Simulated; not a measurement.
Values are calculated unless marked as measured or tabulated.
Er II, 67 electrons, occupied as [Xe] 4f12 6s1. Code: a radial shooting solver on a logarithmic mesh with Libxc functionals. Model: scalar-relativistic Kohn-Sham, SOGGA, spin-unpolarised, spherical densities, finite nucleus; Fermi nuclear charge, rms radius 5.2516 fm.

Unscreened Slater integrals over Kohn-Sham orbitals (hartree). Empty in this configuration: 5d.

integral,value
"F0(6s,6s)",0.24821
"F0(6s,4f)",0.32346
"G3(6s,4f)",0.012038
"F0(6s,5p)",0.30945
"G1(6s,5p)",0.024138
"F0(6s,5s)",0.31454
"G0(6s,5s)",0.012317
"F0(6s,5d)",0.27436
"G2(6s,5d)",0.10100
"F0(4f,4f)",1.1521
"F2(4f,4f)",0.53009
"F4(4f,4f)",0.32943
"F6(4f,4f)",0.23615
"F0(4f,5p)",0.72312
"F2(4f,5p)",0.24511
"G2(4f,5p)",0.13439
"G4(4f,5p)",0.10126
"F0(4f,5s)",0.82577
"G3(4f,5s)",0.15765
"F0(4f,5d)",0.43825
"F2(4f,5d)",0.092111
"F4(4f,5d)",0.043424
"G1(4f,5d)",0.049656
"G3(4f,5d)",0.036144
"G5(4f,5d)",0.026559
"F0(5p,5p)",0.60431
"F2(5p,5p)",0.32350
"F0(5p,5s)",0.65281
"G1(5p,5s)",0.43165
"F0(5p,5d)",0.40950
"F2(5p,5d)",0.17270
"G1(5p,5d)",0.18971
"G3(5p,5d)",0.11471
"F0(5s,5s)",0.71819
"F0(5s,5d)",0.42284
"G2(5s,5d)",0.10872
"F0(5d,5d)",0.32780
"F2(5d,5d)",0.16008
"F4(5d,5d)",0.10209

Derived for the open shells (J is the average intra-shell exchange parameter used in DFT+U). 4f: F4/F2 = 0.621, F6/F2 = 0.445, J = (286 F2 + 195 F4 + 250 F6)/6435 = 0.04272 hartree.

Time and hardware: the calculation behind this took 0.22 s of wall time on one thread of Arm Neoverse N1. The host was shared with other jobs.
